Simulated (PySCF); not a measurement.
CH$_{4}$N, charge -1, singlet, geometry from GFN2-xTB (a state made from the parent by changing its charge), with bond 4-1 at 2.4 times its length; CASSCF(6,5)/cc-pVDZ run with PySCF.

The PySCF input:
```python
from pyscf import gto, scf, mcscf
import numpy

mol = gto.M(
    atom='''
C    -0.547128    0.143538    0.123535
N     0.699881   -0.298252   -0.239867
H    -0.822977    0.176845    1.271720
H    -2.395435   -1.441109   -0.936617
H    -0.879721    1.229217   -0.202372
H     1.403557    0.337205    0.186706
''',
    basis='cc-pvdz',
    charge=-1,
    spin=0,
    verbose=4,
)

mf = scf.RHF(mol)
mf.kernel()
mc = mcscf.CASSCF(mf, 5, 6)
mc.fix_spin_(ss=0.0)
mc.kernel()
occ = numpy.linalg.eigvalsh(mc.fcisolver.make_rdm1(mc.ci, mc.ncas, mc.nelecas))[::-1]
ss = mc.fcisolver.spin_square(mc.ci, mc.ncas, mc.nelecas)[0]
print('natural occupations', occ.round(4), ' <S^2>', round(ss, 4))
```

The log (banner, timings and long lists left out):

```
PySCF version 2.14.0

[INPUT] verbose = 4
[INPUT] num. atoms = 6
[INPUT] num. electrons = 18
[INPUT] charge = -1
[INPUT] spin (= nelec alpha-beta = 2S) = 0
[INPUT] symmetry False subgroup None
[INPUT] Mole.unit = angstrom
[INPUT] Symbol           X                Y                Z      unit          X                Y                Z       unit  Magmom
[INPUT]  1 C     -0.547128000000   0.143538000000   0.123535000000 AA   -1.033922075081   0.271247508468   0.233447316798 Bohr   0.0
[INPUT]  2 N      0.699881000000  -0.298252000000  -0.239867000000 AA    1.322583409787  -0.563614596104  -0.453282936321 Bohr   0.0
[INPUT]  3 H     -0.822977000000   0.176845000000   1.271720000000 AA   -1.555201136816   0.334188616499   2.403202507132 Bohr   0.0
[INPUT]  4 H     -2.395435000000  -1.441109000000  -0.936617000000 AA   -4.526716099198  -2.723301325646  -1.769949613612 Bohr   0.0
[INPUT]  5 H     -0.879721000000   1.229217000000  -0.202372000000 AA   -1.662431756029   2.322883477659  -0.382427655280 Bohr   0.0
[INPUT]  6 H      1.403557000000   0.337205000000   0.186706000000 AA    2.652338330216   0.637225097834   0.352823205813 Bohr   0.0

nuclear repulsion = 33.5976676875079
number of shells = 22
number of NR pGTOs = 80
number of NR cGTOs = 48
basis = cc-pvdz
ecp = {}

******** <class 'pyscf.scf.hf.RHF'> ********
method = RHF
initial guess = minao
damping factor = 0
level_shift factor = 0
DIIS = <class 'pyscf.scf.diis.CDIIS'>
diis_start_cycle = 1
diis_space = 8
diis_damp = 0
SCF conv_tol = 1e-09
SCF conv_tol_grad = None
SCF max_cycles = 50
direct_scf = True
direct_scf_tol = 1e-13
Set gradient conv threshold to 3.16228e-05
Initial guess from minao.
init E= -94.1093932739281
  HOMO = -0.183171435622596  LUMO = -0.0632729008846526  gap/eV = 3.26261
cycle= 1 E= -94.2983461361003  delta_E= -0.189  |g|= 0.516  |ddm|= 2.06
  HOMO = -0.0350118706007785  LUMO = 0.215638935255185  gap/eV = 6.82056
cycle= 2 E= -94.34314677191  delta_E= -0.0448  |g|= 0.337  |ddm|= 0.651
  HOMO = -0.0484375798338399  LUMO = 0.244939577477151  gap/eV = 7.98320
cycle= 3 E= -94.3700769223032  delta_E= -0.0269  |g|= 0.0467  |ddm|= 0.267
  HOMO = -0.0605297117197967  LUMO = 0.242368003503316  gap/eV = 8.24227
cycle= 4 E= -94.3708561663578  delta_E= -0.000779  |g|= 0.00948  |ddm|= 0.0485
  HOMO = -0.0582200582789878  LUMO = 0.242984881480281  gap/eV = 8.19620
cycle= 5 E= -94.3709152833558  delta_E= -5.91e-05  |g|= 0.003  |ddm|= 0.0187
  HOMO = -0.0574134675252487  LUMO = 0.243267844278165  gap/eV = 8.18196
cycle= 6 E= -94.3709231158688  delta_E= -7.83e-06  |g|= 0.000864  |ddm|= 0.00936
  HOMO = -0.0573936193853664  LUMO = 0.243301934033009  gap/eV = 8.18234
cycle= 7 E= -94.3709239186139  delta_E= -8.03e-07  |g|= 0.000251  |ddm|= 0.00356
  HOMO = -0.0573904741192099  LUMO = 0.243354168239848  gap/eV = 8.18368
cycle= 8 E= -94.3709239786351  delta_E= -6e-08  |g|= 0.000132  |ddm|= 0.000637
  HOMO = -0.0573912827277079  LUMO = 0.243334011442875  gap/eV = 8.18315
cycle= 9 E= -94.3709239964436  delta_E= -1.78e-08  |g|= 4.41e-05  |ddm|= 0.000368
  HOMO = -0.0574042082648489  LUMO = 0.243336500959187  gap/eV = 8.18357
cycle= 10 E= -94.3709239993949  delta_E= -2.95e-09  |g|= 1.18e-05  |ddm|= 0.000196
  HOMO = -0.0574070546619012  LUMO = 0.2433359406824  gap/eV = 8.18363
cycle= 11 E= -94.3709239995903  delta_E= -1.95e-10  |g|= 2.37e-06  |ddm|= 5.4e-05
  HOMO = -0.0574071614073124  LUMO = 0.243336044490856  gap/eV = 8.18364
Extra cycle  E= -94.3709239995945  delta_E= -4.16e-12  |g|= 1.16e-06  |ddm|= 5.73e-06
converged SCF energy = -94.3709239995945

******** <class 'pyscf.mcscf.mc1step.CASSCF'> ********
CAS (3e+3e, 5o), ncore = 6, nvir = 37
max_cycle_macro = 50
max_cycle_micro = 4
conv_tol = 1e-07
conv_tol_grad = None
orbital rotation max_stepsize = 0.02
orbital rotation threshold for CI restart = 0.01
augmented hessian ah_max_cycle = 30
augmented hessian ah_conv_tol = 1e-12
augmented hessian ah_linear dependence = 1e-14
augmented hessian ah_level shift = 1e-08
augmented hessian ah_start_tol = 2.5
augmented hessian ah_start_cycle = 3
augmented hessian ah_grad_trust_region = 3
kf_trust_region = 3
kf_interval = 4
ci_response_space = 4
ci_grad_trust_region = 3
with_dep4 0
natorb = False
canonicalization = True
sorting_mo_energy = False
ao2mo_level = 2
internal_rotation = False
******** <class 'pyscf.fci.addons.SpinPenaltyFCISolver'> ********
max. cycles = 50
conv_tol = 1e-08
davidson only = True
linear dependence = 1e-12
level shift = 0.001
max iter space = 12
nroots = 1
pspace_size = 400
spin = None
CASCI E = -94.3927964497601  S^2 = 0.0000000
Set conv_tol_grad to 0.000316228
macro iter   1 ( 21 JK    4 micro), CASSCF E = -94.4151468138525  dE = -2.23503641e-02  S^2 = 0.0000000
               |grad[o]|=0.0888  |grad[c]|=0.0311  |ddm|=0.163  |maxRot[o]|=0.192
macro iter   2 ( 21 JK    4 micro), CASSCF E = -94.4218898980267  dE = -6.74308417e-03  S^2 = 0.0000000
               |grad[o]|=0.0499  |grad[c]|=0.0154  |ddm|=0.0396  |maxRot[o]|=0.309
macro iter   3 ( 21 JK    4 micro), CASSCF E = -94.4276283589607  dE = -5.73846093e-03  S^2 = 0.0000000
               |grad[o]|=0.0408  |grad[c]|=0.0133  |ddm|=0.0279  |maxRot[o]|=0.292
macro iter   4 ( 21 JK    4 micro), CASSCF E = -94.4287413388023  dE = -1.11297984e-03  S^2 = 0.0000000
               |grad[o]|=0.0228  |grad[c]|=0.0286  |ddm|=0.034  |maxRot[o]|=0.185
macro iter   5 ( 21 JK    4 micro), CASSCF E = -94.4295362668698  dE = -7.94928068e-04  S^2 = 0.0000000
               |grad[o]|=0.0112  |grad[c]|= 0.03  |ddm|=0.0179  |maxRot[o]|=0.257
macro iter   6 ( 21 JK    4 micro), CASSCF E = -94.4300454181723  dE = -5.09151302e-04  S^2 = 0.0000000
               |grad[o]|=0.0123  |grad[c]|=0.0223  |ddm|=0.00747  |maxRot[o]|=0.0826
macro iter   7 ( 21 JK    4 micro), CASSCF E = -94.4304885764958  dE = -4.43158324e-04  S^2 = 0.0000000
               |grad[o]|=0.012  |grad[c]|=0.0193  |ddm|=0.0069  |maxRot[o]|=0.0472
macro iter   8 ( 21 JK    4 micro), CASSCF E = -94.4308548798045  dE = -3.66303309e-04  S^2 = 0.0000000
               |grad[o]|=0.0114  |grad[c]|=0.0177  |ddm|=0.00633  |maxRot[o]|=0.0404
macro iter   9 ( 21 JK    4 micro), CASSCF E = -94.4311640817027  dE = -3.09201898e-04  S^2 = 0.0000000
               |grad[o]|=0.0108  |grad[c]|=0.0165  |ddm|=0.00617  |maxRot[o]|=0.0342
macro iter  10 ( 21 JK    4 micro), CASSCF E = -94.4314137039294  dE = -2.49622227e-04  S^2 = 0.0000000
               |grad[o]|= 0.01  |grad[c]|=0.0156  |ddm|=0.00645  |maxRot[o]|=0.0297
macro iter  11 ( 21 JK    4 micro), CASSCF E = -94.4315964219983  dE = -1.82718069e-04  S^2 = 0.0000000
               |grad[o]|=0.00921  |grad[c]|=0.0143  |ddm|=0.00618  |maxRot[o]|=0.0303
macro iter  12 ( 21 JK    4 micro), CASSCF E = -94.4317337348152  dE = -1.37312817e-04  S^2 = 0.0000000
               |grad[o]|=0.00829  |grad[c]|=0.0129  |ddm|=0.00726  |maxRot[o]|=0.0309
macro iter  13 ( 21 JK    4 micro), CASSCF E = -94.4318333446168  dE = -9.96098016e-05  S^2 = 0.0000000
               |grad[o]|=0.00738  |grad[c]|=0.012  |ddm|=0.00645  |maxRot[o]|=0.0316
macro iter  14 ( 21 JK    4 micro), CASSCF E = -94.4318781375240  dE = -4.47929072e-05  S^2 = 0.0000000
               |grad[o]|=0.00658  |grad[c]|=0.0115  |ddm|=0.00586  |maxRot[o]|=0.0288
macro iter  15 ( 21 JK    4 micro), CASSCF E = -94.4318910345806  dE = -1.28970566e-05  S^2 = 0.0000000
               |grad[o]|=0.00594  |grad[c]|=0.0115  |ddm|=0.00536  |maxRot[o]|=0.0226
macro iter  16 ( 21 JK    4 micro), CASSCF E = -94.4319035698555  dE = -1.25352749e-05  S^2 = 0.0000000
               |grad[o]|=0.00548  |grad[c]|=0.0115  |ddm|=0.00501  |maxRot[o]|=0.0155
macro iter  17 ( 21 JK    4 micro), CASSCF E = -94.4319098313788  dE = -6.26152338e-06  S^2 = 0.0000000
               |grad[o]|=0.00516  |grad[c]|=0.0115  |ddm|=0.00478  |maxRot[o]|=0.0139
macro iter  18 ( 21 JK    4 micro), CASSCF E = -94.4319092811667  dE =  5.50212164e-07  S^2 = 0.0000000
               |grad[o]|=0.00491  |grad[c]|=0.0115  |ddm|=0.00462  |maxRot[o]|=0.0144
macro iter  19 ( 21 JK    4 micro), CASSCF E = -94.4321063947307  dE = -1.97113564e-04  S^2 = 0.0000000
               |grad[o]|=0.00474  |grad[c]|=0.00674  |ddm|=0.00522  |maxRot[o]|=0.048
macro iter  20 ( 21 JK    4 micro), CASSCF E = -94.4325682906548  dE = -4.61895924e-04  S^2 = 0.0000000
               |grad[o]|=0.00436  |grad[c]|=0.00522  |ddm|=0.00523  |maxRot[o]|=0.0875
macro iter  21 ( 21 JK    4 micro), CASSCF E = -94.4334031519712  dE = -8.34861316e-04  S^2 = 0.0000000
               |grad[o]|=0.00555  |grad[c]|=0.00709  |ddm|=0.00631  |maxRot[o]|=0.118
macro iter  22 ( 21 JK    4 micro), CASSCF E = -94.4346590818983  dE = -1.25592993e-03  S^2 = 0.0000000
               |grad[o]|=0.00839  |grad[c]|=0.00839  |ddm|=0.00742  |maxRot[o]|=0.137
macro iter  23 ( 21 JK    4 micro), CASSCF E = -94.4360580888439  dE = -1.39900695e-03  S^2 = 0.0000000
               |grad[o]|=0.0106  |grad[c]|=0.00895  |ddm|=0.00659  |maxRot[o]|=0.147
macro iter  24 ( 21 JK    4 micro), CASSCF E = -94.4372970935657  dE = -1.23900472e-03  S^2 = 0.0000000
               |grad[o]|=0.0108  |grad[c]|=0.0096  |ddm|=0.00561  |maxRot[o]|=0.153
macro iter  25 ( 12 JK    3 micro), CASSCF E = -94.4382009155066  dE = -9.03821941e-04  S^2 = 0.0000000
               |grad[o]|=0.00991  |grad[c]|=0.0251  |ddm|=0.0162  |maxRot[o]|=0.138
macro iter  26 ( 21 JK    4 micro), CASSCF E = -94.4385194468306  dE = -3.18531324e-04  S^2 = 0.0000000
               |grad[o]|=0.00746  |grad[c]|=0.0335  |ddm|=0.0306  |maxRot[o]|=0.112
macro iter  27 ( 21 JK    4 micro), CASSCF E = -94.4386392980919  dE = -1.19851261e-04  S^2 = 0.0000000
               |grad[o]|=0.0103  |grad[c]|=0.00845  |ddm|=0.00639  |maxRot[o]|=0.0434
macro iter  28 ( 21 JK    4 micro), CASSCF E = -94.4386352602821  dE =  4.03780979e-06  S^2 = 0.0000000
               |grad[o]|=0.00458  |grad[c]|=0.00696  |ddm|=0.00589  |maxRot[o]|=0.0247
macro iter  29 ( 19 JK    4 micro), CASSCF E = -94.4387470236030  dE = -1.11763321e-04  S^2 = 0.0000000
               |grad[o]|=0.00328  |grad[c]|=0.00292  |ddm|=0.0032  |maxRot[o]|=0.0338
macro iter  30 ( 14 JK    4 micro), CASSCF E = -94.4388718057433  dE = -1.24782140e-04  S^2 = 0.0000000
               |grad[o]|=0.00235  |grad[c]|=0.0037  |ddm|=0.00368  |maxRot[o]|=0.0548
macro iter  31 ( 21 JK    4 micro), CASSCF E = -94.4388667811204  dE =  5.02462298e-06  S^2 = 0.0000000
               |grad[o]|=0.00153  |grad[c]|=0.00365  |ddm|=0.00331  |maxRot[o]|=0.00331
macro iter  32 ( 18 JK    4 micro), CASSCF E = -94.4389343213656  dE = -6.75402453e-05  S^2 = 0.0000000
               |grad[o]|=0.00158  |grad[c]|=0.001  |ddm|=0.00126  |maxRot[o]|=0.0488
macro iter  33 ( 21 JK    4 micro), CASSCF E = -94.4389384722492  dE = -4.15088357e-06  S^2 = 0.0000000
               |grad[o]|=0.000938  |grad[c]|=0.00166  |ddm|=0.00139  |maxRot[o]|=0.00608
macro iter  34 ( 16 JK    4 micro), CASSCF E = -94.4389523160303  dE = -1.38437811e-05  S^2 = 0.0000000
               |grad[o]|=0.000815  |grad[c]|=0.00112  |ddm|=0.000771  |maxRot[o]|=0.0216
macro iter  35 ( 17 JK    4 micro), CASSCF E = -94.4389644172924  dE = -1.21012622e-05  S^2 = 0.0000000
               |grad[o]|=0.00064  |grad[c]|=0.000409  |ddm|=0.000752  |maxRot[o]|=0.0442
macro iter  36 ( 13 JK    3 micro), CASSCF E = -94.4389665019433  dE = -2.08465084e-06  S^2 = 0.0000000
               |grad[o]|=0.000334  |grad[c]|=0.000194  |ddm|=0.000629  |maxRot[o]|=0.0122
macro iter  37 (  5 JK    1 micro), CASSCF E = -94.4389665509936  dE = -4.90502856e-08  S^2 = 0.0000000
               |grad[o]|=7.18e-05  |grad[c]|=4.74e-05  |ddm|=6.48e-05  |maxRot[o]|=0.00172
1-step CASSCF converged in  37 macro (723 JK 143 micro) steps
CASSCF canonicalization
Density matrix diagonal elements [1.96817182 1.98385531 1.68660771 0.33753881 0.02382636]
CASSCF energy = -94.4389665509936
CASCI E = -94.4389665509936  E(CI) = -7.14998535238519  S^2 = 0.0000000
natural occupations [1.9911 1.9807 1.7223 0.2867 0.0192]  <S^2> 0.0
```
